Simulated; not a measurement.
The numbers below are computed, except where a source is named.
Task: Coulomb parameter of the 4d shell of the cadmium ion Cd3+ in the model configuration [Kr] 4d8 5s1, as a second difference U = [E(n + 0.5) + E(n - 0.5) - 2 E(n)] / (0.5)^2 with all orbitals relaxed. "Bare": the charge of the atom changes with n. "Screened": the 5s shell takes up the change at fixed total charge, which measures U(4d,4d) + U(5s,5s) - 2 U(4d,5s). Level of theory: scalar-relativistic Kohn-Sham, LDA (Slater exchange, Perdew-Wang correlation), spin-unpolarised, spherical densities, finite nucleus; Fermi nuclear charge, rms radius 4.6087 fm (a radial shooting solver on a logarithmic mesh with Libxc functionals). Estimate both.

Result: U(bare) = 16.386 eV, U(screened by 5s) = 2.672 eV, against the Slater integral F0(4d,4d) = 21.063 eV with frozen orbitals.

Cost: 5 timed runs behind this took 0.13 s of wall time each, on one thread of Arm Neoverse N1. The hosts were shared with other jobs, which can slow a run.
